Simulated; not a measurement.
Reactions of CH3ClO2Si (`O=C[SiH](O)Cl`).

Gas-phase electronic energies from the program, PBE0-D4/def2-TZVP geometries. CBS: MP2 limit from def2 TZ/QZ plus the TZ coupled-cluster correction, frozen cores. This one scheme is used for every species. def2 core potentials past Kr. For Cd, Ge, Sn outer-core shells are correlated without core-valence functions, which leaves a few kJ/mol of doubt a bond. Scalar relativity is left out up to krypton. Each species was taken in one conformer, which may not be the lowest.

Problem. Order these by ΔE at CCSD(T)/CBS, lowest first. (Estimate.)
A. `O=C[SiH](O)Cl` + `C[NH][GeH2][OH]` → `[OH][GeH2][NH][SiH](O)Cl` + acetaldehyde
B. `O=C[SiH](O)Cl` + `C[SiH](O)O` → `C[Si@@H](O)O[Si@H](O)Cl` + `C=O`
C. `O=C[SiH](O)Cl` + `[OH][Cd][OH]` → `O=C[SiH](O)O` + `[OH][Cd][Cl]`
D. `O=C[SiH](O)Cl` + `C[CH](Cl)[SnH3]` → `O=C[SiH](O)[SnH3]` + `CC(Cl)Cl`
E. `O=C[SiH](O)Cl` + `O[SiH](O)O[Si](O)(F)F` → `O[SiH](Cl)O[Si](O)(F)F` + `O=C[SiH](O)O`
F. `O=C[SiH](O)Cl` + `CS[SiH2]O` → `O[SiH2][SiH](O)Cl` + `CSC=O`
G. `O=C[SiH](O)Cl` + `FCc1ccccc1` → `O=C[SiH](O)CF` + `Clc1ccccc1`
H. `O=C[SiH](O)Cl` + `CO[Si]N` → `CO[SiH](O)C=O` + `N[Si]Cl`

Solution. A (-180.7 kJ/mol), B (-153.2 kJ/mol), C (-120.2 kJ/mol), H (-8.0 kJ/mol), E (+7.3 kJ/mol), F (+47.0 kJ/mol), D (+135.6 kJ/mol), G (+154.8 kJ/mol).

Largest T1 diagnostic: 0.017, for `[OH][Cd][OH]`.

Wall-clock times of runs on species here: PBE0-D4/def2-TZVP vibrational analysis (15 runs), 4 s to 10 min each. They ran on 2 to 4 threads of various AMD EPYC, Arm Neoverse and Intel Xeon processors (where recorded), plus one NVIDIA H100 GPU for 2 of the runs. Some shared hosts and GPUs; development build.
